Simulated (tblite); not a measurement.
Method: GFN2-xTB as coded in tblite; computed harmonic values from a numerical Hessian at the method's own geometry, unscaled. Against measured fundamentals such values can be off by several per cent, at times by over 20. Modes of hydrogen on silicon can be 10 to 20 % off. One conformer each. Open shells enter through the occupations alone, without spin polarisation, and single modes of such species can be off by tens of per cent. Thermal functions are those of the rigid rotor and harmonic oscillator, without mixing of conformers.

Question: Order these by their heat capacity Cp at 298.15 K, highest first (J/(mol K)).
A. `c1cc(cpc1C1CC1)Cl`
B. `CC(C)C1=CC=CCC=C1`
C. `C[C@@](F)(O[CH2])CF` [radical]
D. `[Si@](N([SiH3])[SiH3])([SiH3])(C[SiH3])O`
E. `C[SiH2]/C(=C\F)CCO`
F. `CCCCc1ccccc1`
G. `CC(C)(C)C=C1C=CC=C1`

Answer: D (265.0), G (181.1), B (175.3), E (172.7), F (167.8), A (157.1), C (132.1).

```json
{"SMILES": "O[Si@@]([SiH3])(C[SiH3])N([SiH3])[SiH3]", "atoms": "23", "mass (u)": "197.00", "symmetry number": "1", "modes under 300 cm⁻¹": "16", "ZPE (kJ/mol)": "374.8", "S translation (J/(mol K))": "174.7", "S rotation": "130.9", "S vibration": "260.7", "S spin": "0.0", "S": "566.4", "Cp": "265.0"}
{"SMILES": "CC(C)(C)C=C1C=CC=C1", "atoms": "24", "mass (u)": "134.11", "symmetry number": "1", "modes under 300 cm⁻¹": "8", "ZPE (kJ/mol)": "543.7", "S translation (J/(mol K))": "169.9", "S rotation": "124.0", "S vibration": "122.7", "S spin": "0.0", "S": "416.6", "Cp": "181.1"}
{"SMILES": "CC(C)C1=CC=CCC=C1", "atoms": "24", "mass (u)": "134.11", "symmetry number": "1", "modes under 300 cm⁻¹": "8", "ZPE (kJ/mol)": "546.2", "S translation (J/(mol K))": "169.9", "S rotation": "123.5", "S vibration": "117.9", "S spin": "0.0", "S": "411.3", "Cp": "175.3"}
{"SMILES": "C[SiH2]/C(=C\\F)CCO", "atoms": "19", "mass (u)": "134.06", "symmetry number": "1", "modes under 300 cm⁻¹": "9", "ZPE (kJ/mol)": "385.0", "S translation (J/(mol K))": "169.9", "S rotation": "122.7", "S vibration": "137.1", "S spin": "0.0", "S": "429.8", "Cp": "172.7"}
{"SMILES": "CCCCc1ccccc1", "atoms": "24", "mass (u)": "134.11", "symmetry number": "1", "modes under 300 cm⁻¹": "7", "ZPE (kJ/mol)": "550.9", "S translation (J/(mol K))": "169.9", "S rotation": "125.1", "S vibration": "123.3", "S spin": "0.0", "S": "418.4", "Cp": "167.8"}
{"SMILES": "Clc1ccc(C2CC2)pc1", "atoms": "18", "mass (u)": "170.01", "symmetry number": "1", "modes under 300 cm⁻¹": "7", "ZPE (kJ/mol)": "350.8", "S translation (J/(mol K))": "172.9", "S rotation": "127.5", "S vibration": "104.7", "S spin": "0.0", "S": "405.2", "Cp": "157.1"}
{"SMILES": "[CH2]O[C@@](C)(F)CF", "atoms": "14", "mass (u)": "109.05", "symmetry number": "1", "modes under 300 cm⁻¹": "6", "ZPE (kJ/mol)": "270.4", "S translation (J/(mol K))": "167.4", "S rotation": "115.2", "S vibration": "88.3", "S spin": "5.8", "S": "376.6", "Cp": "132.1"}
```

Entropies and Cp are for 298.15 K and 1 bar.

Time and hardware: 5 of the runs behind this (GFN2-xTB harmonic vibrations; inputs of 14 to 24 atoms) needed 0.57 to 3.3 s of wall time each (median 1.2 s), on one thread of various AMD EPYC and Arm Neoverse processors. The hosts were shared with other jobs.
